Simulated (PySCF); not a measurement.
## Atomic charges by several schemes

C2H7NSi.
SMILES with atom numbers: `[CH3:1]/[N:2]=[CH:3]/[SiH3:4]` (hydrogens: H5, H6, H7 on C1; H8 on C3; H9, H10, H11 on Si4)

Structure used (PBE0-D3(BJ)/def2-SVP), in Å, numbered top down from 1:
```
atom  x, y, z in Å
C1    -2.0051   -0.0972    0.2665
N2    -0.6013   -0.0368    0.5552
C3     0.2288    0.0185   -0.4035
Si4    2.0758    0.0798    0.0122
H5    -2.4308   -1.0050    0.7244
H6    -2.5114    0.7555    0.7482
H7    -2.2418   -0.0934   -0.8169
H8    -0.1205    0.0215   -1.4630
H9     2.5056   -1.2226    0.6040
H10    2.3447    1.1769    0.9869
H11    2.8649    0.3225   -1.2349
```

Density: PBE0/pcSseg-1 (PySCF); schemes: Mulliken, IAO, Hirshfeld and ESP-fitted. Geometry: PBE0-D3(BJ)/def2-SVP; no solvent, vibrations or thermal averaging.

Question: Atoms with like bonding are taken together and averaged. Do the Mulliken, IAO, Hirshfeld and ESP-fitted schemes agree on where the charge is lowest?

Answer: The schemes don't all agree: Mulliken N2 (-0.390); IAO C1 (-0.301); Hirshfeld N2 (-0.134); ESP-fitted N2 (-0.448).

Question: At which atom do the 4 schemes differ most?

Answer: At C3: from -0.250 (IAO) to +0.263 e (ESP-fitted), 0.513 e apart.

Question: For which atoms does the sign change between the 4 schemes (beyond +0.03 e in one, beyond −0.03 e in another)?

Answer: C3.

Question: Tabulate the Mulliken, IAO, Hirshfeld and ESP-fitted charges.

Answer: In e; atoms taken as equivalent share a row and are averaged (×n: the atom named and its like, n in all):

| atom | environment | Mulliken | IAO | Hirshfeld | ESP-fitted |
| --- | --- | --- | --- | --- | --- |
| C1 | N-methyl carbon | -0.121 | -0.301 | -0.070 | -0.041 |
| N2 | C=N nitrogen | -0.390 | -0.235 | -0.134 | -0.448 |
| C3 | C=N carbon | -0.224 | -0.250 | -0.051 | +0.263 |
| Si4 | SiH3 silicon | +0.540 | +0.593 | +0.308 | +0.100 |
| H5/H6/H7 | methyl hydrogen | +0.114 | +0.142 | +0.046 | +0.074 |
| H8 | hydrogen on a C=N carbon | +0.108 | +0.098 | +0.031 | +0.016 |
| H9/H10/H11 | Si–H hydrogen | -0.085 | -0.110 | -0.074 | -0.037 |

Mean size of the charges over all atoms: IAO 0.203 e, Mulliken 0.180 e, ESP-fitted 0.109 e, Hirshfeld 0.087 e. Each set sums to the total charge, 0, to within 0.001 e. The Hirshfeld scheme weights the molecular density at each point by an atom's share of the summed free-atom densities. The Mulliken scheme gives each basis function's population to the atom it is centred on and halves the overlap population of two atoms between them.

Some averages cover members that differ in this geometry: H5/H6/H7, ESP-fitted +0.035 to +0.096; H5/H6/H7, IAO +0.109 to +0.159; H5/H6/H7, Mulliken +0.085 to +0.129; H9/H10/H11, Mulliken -0.104 to -0.074 e.

Question: How closely do the schemes follow one another over all atoms?

Answer: Correlation coefficient and root-mean-square difference: Mulliken with Hirshfeld 0.96, 0.125 e; IAO with Hirshfeld 0.95, 0.142 e; Mulliken with IAO 0.95, 0.076 e; Mulliken with ESP-fitted 0.51, 0.205 e; Hirshfeld with ESP-fitted 0.48, 0.150 e; IAO with ESP-fitted 0.35, 0.244 e.

Question: How many electrons does the Mulliken scheme count on N2?

Answer: Z − q = 7 − (-0.390) = 7.390.

Question: Sum the charges by element, for elements with more than one atom.

Answer: 
| element | atoms | Mulliken | IAO | Hirshfeld | ESP-fitted |
| --- | --- | --- | --- | --- | --- |
| C | 2 | -0.345 | -0.551 | -0.120 | +0.221 |
| H | 7 | +0.195 | +0.193 | -0.054 | +0.126 |

Run time: the PBE0/pcSseg-1 NMR shielding run behind this (11 atoms in its input) took 6.2 s on one thread of Arm Neoverse V1, with a peak memory of 0.52 GiB. The host was shared, so the time is rough.
